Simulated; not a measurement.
Consider the ligand exchange at a B–C bond: `FBC1N[SiH2]1` + `CCO` → `CCOBF` + `C1N[SiH2]1`.

Isolated molecules relaxed with PBE0-D4/def2-TZVP; ΔE leaves out vibrations. CCSD(T)/CBS adds triple-zeta CCSD(T) − MP2 to the extrapolated MP2 energy (def2 sets, frozen cores). Functionals use def2-TZVPP. B3LYP here is the variant with VWN-RPA as its local correlation; programs differ in this. Each species was taken in one conformer, which may not be the lowest.

`FBC1N[SiH2]1`:

Cartesian coordinates in Å:
```
F 1.707 1.059 1.204
B 1.585 0.065 0.329
C 0.243 -0.614 0.093
N -0.953 -0.242 0.910
Si -1.040 0.544 -0.615
H 2.554 -0.225 -0.319
H 0.227 -1.577 -0.420
H -1.551 -1.023 1.144
H -1.883 0.003 -1.704
H -0.890 2.010 -0.622
```

`CCO`:

```xyz
9

C    -0.822   -0.397    0.032
C     0.548    0.156    0.361
O     1.351    0.350   -0.785
H    -1.396   -0.580    0.944
H    -0.735   -1.337   -0.518
H    -1.393    0.306   -0.582
H     1.100   -0.547    0.989
H     0.452    1.091    0.932
H     0.895    0.958   -1.373
```

`CCOBF`:

```xyz
11

C     0.639   -1.246   -0.566
C    -0.113   -0.491    0.501
O     0.302    0.868    0.529
B    -0.520    1.863    0.176
F    -0.043    3.099    0.211
H     0.360   -2.302   -0.546
H     1.716   -1.170   -0.405
H     0.411   -0.850   -1.558
H     0.096   -0.908    1.490
H    -1.194   -0.547    0.332
H    -1.656    1.685   -0.164
```

`C1N[SiH2]1`:

```xyz
8

C    -0.703    0.365   -0.511
N    -0.367   -0.995    0.007
Si    0.945    0.101    0.238
H    -0.878    0.400   -1.583
H    -1.423    0.952    0.058
H    -0.958   -1.344    0.747
H     1.203    0.695    1.570
H     2.181   -0.174   -0.524
```

Task: Is it downhill or uphill in electronic energy at CCSD(T)/CBS, and by how much? (Estimate.)

Result: The calculation gave: Downhill: ΔE = -1.23 eV.

Task: What do these levels give: PBE0-D4, PBE, B3LYP, HF/def2-QZVPP, MP2/def2-QZVPP, SCS-MP2/def2-QZVPP? (Best estimate.)

Result: Computed: PBE0-D4 -1.19, PBE -1.17, B3LYP -1.29, HF/def2-QZVPP -1.41, MP2/def2-QZVPP -1.23, SCS-MP2/def2-QZVPP -1.27 eV.

Largest T1 diagnostic among the species: 0.013.

In def2-TZVPP, CCSD(T) changes the Hartree–Fock value by +0.15 eV (the triples alone add +0.02 eV) and MP2 changes it by +0.16 eV.

Wall times of runs on species here (8 to 11 atoms): PBE0-D4/def2-TZVPP single point (4 runs), 2.1 to 2.4 s each; MP2/def2-QZVPP single point (4 runs), 14 to 20 s each; PBE0-D4/def2-TZVP relaxation (4 runs), 14 to 29 s each; CCSD(T)/def2-TZVPP single point (4 runs), 26 s to 2.2 min each; PBE0-D4/def2-TZVP vibrational analysis (3 runs), 63 s to 2 min each. They ran on 2 to 4 threads of Arm Neoverse V1 (where recorded). Some hosts were shared, and the program was a development build.
